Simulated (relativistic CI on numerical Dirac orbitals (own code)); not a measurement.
**Ac¹³⁺: q coefficients and field-shift factors**

Computed by Dirac-Coulomb-Breit CI, orbitals from a KLI potential per configuration, derivatives by finite differences, unscaled Slater integrals, QED left out (own radial code, finite nucleus).

Configurations in the expansion (outside the closed core [Kr] 4d10 4f14): 5s²5p⁶5d⁸, 5s²5p⁶5d⁷5f, 5s²5p⁵5d⁹, 5s²5p⁶5d⁷6s, 5s²5p⁴5d¹⁰, 5s²5p⁶5d⁷6p, 5s²5p⁶5d⁶6s², 5s5p⁶5d⁹. Levels of other configurations are missing.

With x = (α/α₀)² − 1 an excitation energy changes as ω = ω₀ + qx; K = 2q/ω₀ is the relative enhancement. Terms are leading LS components, so labels can repeat. The field-shift factor is F = δν/δ⟨r²⟩ for the transition from the lowest level.

Lowest level 5s²5p⁶5d⁸ ³F4.

```csv
Level,ω₀ (cm⁻¹),q (cm⁻¹),K,F (GHz/fm²)
5s²5p⁶5d⁸ ¹D2,12941,-1089,-0.168,0.919
5s²5p⁶5d⁸ ³P0,39892,3594,0.18,2.5
5s²5p⁶5d⁸ ³F3,50201,51950,2.07,5.94
5s²5p⁶5d⁸ ³P2,63878,52860,1.66,7.16
5s²5p⁶5d⁸ ³P1,70927,51890,1.46,8.05
5s²5p⁶5d⁸ ¹G4,76408,50120,1.31,7.03
5s²5p⁶5d⁸ ³F2,111933,104100,1.86,12.2
5s²5p⁶5d⁸ ¹S0,151483,101700,1.34,13.2
5s²5p⁶5d⁷6s ⁵F5,501112,-251900,-1.01,670
5s²5p⁶5d⁷6s ³F4,515138,-245200,-0.952,651
5s²5p⁶5d⁷6s ³P2,526273,-251000,-0.954,664
5s²5p⁶5d⁷6s ³D1,531033,-247500,-0.932,657
5s²5p⁶5d⁷6s ³D3,532541,-245100,-0.92,669
5s²5p⁶5d⁷6s ³D2,540251,-239600,-0.887,659
5s²5p⁶5d⁷6s ⁵F4,553326,-199700,-0.722,669
5s²5p⁶5d⁷6s ⁵F3,558992,-197200,-0.706,670
5s²5p⁶5d⁷6s ³G5,568101,-202200,-0.712,671
5s²5p⁶5d⁷6s ⁵F1,569147,-196900,-0.692,674
5s²5p⁶5d⁷6s ⁵P3,572232,-195600,-0.684,663
5s²5p⁶5d⁷6s ⁵P2,573471,-198300,-0.691,661
5s²5p⁶5d⁷6s ³H4,575356,-195600,-0.68,659
5s²5p⁶5d⁷6s ³P1,580525,-195200,-0.673,662
5s²5p⁶5d⁷6s ³H6,582045,-199800,-0.686,671
```

At this charge energies of transitions that change n are usually good to better than 1 %, and those within a shell (Δn = 0) to a few per cent. Terms inside the open d or f shell come out 10 to 20 % too wide with unscaled integrals. Levels and lines within the n = 5 or 6 shells can be off by up to 10 % or somewhat more, and those that change n by about 2 %, since core polarisation is missing.
